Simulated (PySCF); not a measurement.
States of one metal complex from SC-NEVPT2 in the d shell, PySCF, above the ground state:

| 2S+1 | degeneracy | energy / cm⁻¹ | f (electric dipole) |
| --- | --- | --- | --- |
| 3 | 1 | 0 | – |
| 3 | 1 | 3936 | 2.3e-07 |
| 3 | 1 | 4243 | 2.3e-07 |
| 1 | 1 | 11245 | – |
| 1 | 1 | 11253 | – |
| 1 | 1 | 13666 | – |
| 1 | 1 | 13949 | – |
| 1 | 1 | 14813 | – |
| 3 | 1 | 14875 | 9.1e-04 |
| 3 | 1 | 15261 | 5.1e-06 |
| 3 | 1 | 16142 | 1.6e-05 |
| 3 | 1 | 16246 | 1.7e-05 |

Task: Which of these complexes, all computed at model or optimised geometries, gave the data?
A. [V(NH3)3]3+ (d2, trigonal planar)
B. [V(NCO)4]- (d2, tetrahedral)
C. [V(SH)6]3- (d2, octahedral)
D. [Ni(H2O)6]2+ (d8, octahedral)

Result: A. [V(NH3)3]3+ (d2, trigonal planar) has a 2S+1 = 3 state (89 % 3F), then a 2S+1 = 3 state (80 % 3F) at 3936, a 2S+1 = 3 state (80 % 3F) at 4243 cm⁻¹ (NEVPT2). The others: [V(SH)6]3- (d2, octahedral) has 3Ag (from 3T1g), then 3Eg (from 3T1g) at 61, 1Eg (from 1T2g) at 10662 cm⁻¹ (NEVPT2); [V(NCO)4]- (d2, tetrahedral) has 3A2, then 3T2 at 8472, 1E at 11499 cm⁻¹ (NEVPT2); [Ni(H2O)6]2+ (d8, octahedral) has 3Ag, then 3Tg at 8555, 3Tg at 14564 cm⁻¹ (NEVPT2).

On [V(NH3)3]3+: The geometry is a model, and the complex may not exist in this form. NEVPT2 on the d shell alone tends to put d–d bands too high for such charged or covalently bound ions.

Time and hardware: 4 timed runs behind this (inputs of 13 to 19 atoms) needed 7.9 to 28 s of wall time each, on one thread of various AMD EPYC, Arm Neoverse and Intel Xeon processors. The hosts were shared, so the times are rough.
